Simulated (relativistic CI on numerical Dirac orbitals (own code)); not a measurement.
**Radial parameters of Db87+**

Computed by Dirac-Coulomb-Breit CI, orbitals from a KLI potential per configuration, model QED (radiative potential, 1s self-energy scaled to tabulated hydrogen-like ionisation energies), unscaled Slater integrals (own radial code, finite nucleus).

Slater integrals F^k, G^k are unscaled and averaged over j, outside the closed core [Ne]; ζ comes from projecting the Hamiltonian with its Breit term on Σ l·s of the shell.

- 3s2 3p5 3d: ζ(3p) = 1.0943e+07, F^2(3p,3d) = 823880, G^1(3p,3d) = 868240, G^3(3p,3d) = 579470, ζ(3d) = 1.2668e+06 cm⁻¹; <r>(3p) = 0.1174, <r^2>(3p) = 0.01617, <r>(3d) = 0.1076, <r^2>(3d) = 0.01339 (bohr units).
- 3s 3p6 3d: G^2(3s,3d) = 727570, ζ(3d) = 1.2713e+06 cm⁻¹; <r>(3s) = 0.1138, <r^2>(3s) = 0.01495, <r>(3d) = 0.1076, <r^2>(3d) = 0.0134 (bohr units).
- 3s2 3p5 4s: ζ(3p) = 1.1001e+07, G^1(3p,4s) = 122890 cm⁻¹; <r>(3p) = 0.1171, <r^2>(3p) = 0.01609, <r>(4s) = 0.2173, <r^2>(4s) = 0.05355 (bohr units).

Averages of the first 10 configurations, taken without configuration mixing, which lowers the lowest level and can move excited configurations by several eV; other configurations of the list can lie among them:

```csv
Configuration,Parity,States,Average energy above the lowest level (eV)
3s2 3p6,even,1,1.0
3s2 3p5 3d,odd,60,1318.8
3s 3p6 3d,even,20,3062.6
3s2 3p5 4s,odd,12,5784.4
3s2 3p5 4p,even,36,6464.6
3s2 3p5 4d,odd,60,7004.0
3s2 3p5 4f,even,84,7248.6
3s 3p6 4s,even,4,7535.9
3p6 3d2,even,45,6142.8
3p5 3d3,odd,720,7455.6
```

The calculation behind this took 2.4 s (wall time) on one thread of Intel Xeon Platinum 8259CL (Skylake/Cascade Lake). The host was shared with other jobs.
